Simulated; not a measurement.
All-electron atom: U5+ in [Rn] 5f1. Calculated with a radial shooting solver on a logarithmic mesh with Libxc functionals: scalar-relativistic Kohn-Sham, PBE, spin-polarised, spherical densities, finite nucleus; open shells are filled with parallel spins first (spin-orbit coupling, left out, can overturn this in heavy ions); Fermi nuclear charge, rms radius 5.8571 fm.

Normalised radial functions P(r) = r R(r), r in bohr:

```
   r/bohr * 5d up, o 5f down (the largest magnitude, 1.25, reaches the edge; | marks zero, & curves that meet)
 0.002341                             &
 0.003122                             &
 0.004197                             &
 0.005598                             &
 0.007466                             &
  0.01004                             &
  0.01339                             &
    0.018                             o*
  0.02401                             o *
  0.03202                             o  *
  0.04305                             o     *
  0.05742                             |o      *
  0.07659                             | o       *
    0.103                             |   o     *
   0.1373                             |   *  o
   0.1846                       *     |        o
   0.2463               *             |         o
   0.3285                 *           |      o
   0.4416                             o *
    0.589                   o         |                  *
   0.7919           o                 |                          *
    1.056        o                    |                    *
    1.409           o                 |          *
    1.894                  o          |  *
    2.526                        o    |*
    3.369                           o *
     4.53                             &
```

5d up: eigenvalue -154.66 eV, 2 radial nodes at r = 0.156, 0.427 bohr, <r> = 0.875 bohr, 90 % of the charge inside 1.27 bohr. 5f down (empty): eigenvalue -54.843 eV, 1 radial node at r = 0.437 bohr, <r> = 1.26 bohr, 90 % of the charge inside 1.95 bohr.

Cost: the run behind this took 0.41 s of wall time on one thread (processor not recorded).
